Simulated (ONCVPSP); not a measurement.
**Building the ONCV potential for thulium (LDA (Perdew-Wang 92), scalar-relativistic).**

thulium (Tm), optimised norm-conserving Vanderbilt (ONCV), made with ONCVPSP 4.0.1 (LDA (Perdew-Wang 92), scalar-relativistic). Core [Kr] 4d10 4f12, reference 5s2 5p6 5d1 6s1.75 6p0.25. Waves: 5s+6s: rc 1.65 bohr, ncon 3, nbas 6, qcut 5.9 1/bohr, 2 projectors; 5p+6p: rc 2.20 bohr, ncon 4, nbas 8, qcut 6.1 1/bohr, 2 projectors; 5d: rc 2.70 bohr, ncon 4, nbas 9, qcut 5.2 1/bohr, 2 projectors, debl 1.3 Ha; f scattering state at 0.03 Ha: rc 2.10 bohr, ncon 4, nbas 7, qcut 5.3 1/bohr, 2 projectors, debl 2.7 Ha. Local part: polynomial inside 1.65 bohr (lpopt 2, dvloc0 -1 Ha). Core correction: none.

Does the generator finish with these settings?

Yes, a potential is produced and its reference levels are reproduced.

Estimate the cutoffs (Ha) at which the residual kinetic energy of the hardest occupied pseudo-wave falls to 1 and 0.1 mHa per electron.

15 Ha and 20 Ha. The cutoffs count occupied waves only; projector 2 of the f channel, the hardest unoccupied one, needs 64 Ha at the loose tolerance.

Does the potential have ghost states?

Ghosts flagged at negative energy: f at -67.0 eV; no localised positive-energy state flagged. A true bound ghost makes a file unfit for plane-wave use.

Tests: 5s2 5p6 5d1 6s2 6p0; 5s2 5p6 5d1 6s1 6p0; 5s2 5p6 5d1 6s0 6p0; 5s2 5p6 5d1.5 6s1.5 6p0. Which has the largest error in its energy relative to the reference configuration, and how large is it?

5s2 5p6 5d1 6s0 6p0, with +11 meV (all-electron minus pseudo) on +19.76 eV.

Cost: the ONCVPSP run behind this took 4.6 s on one thread (processor not recorded).
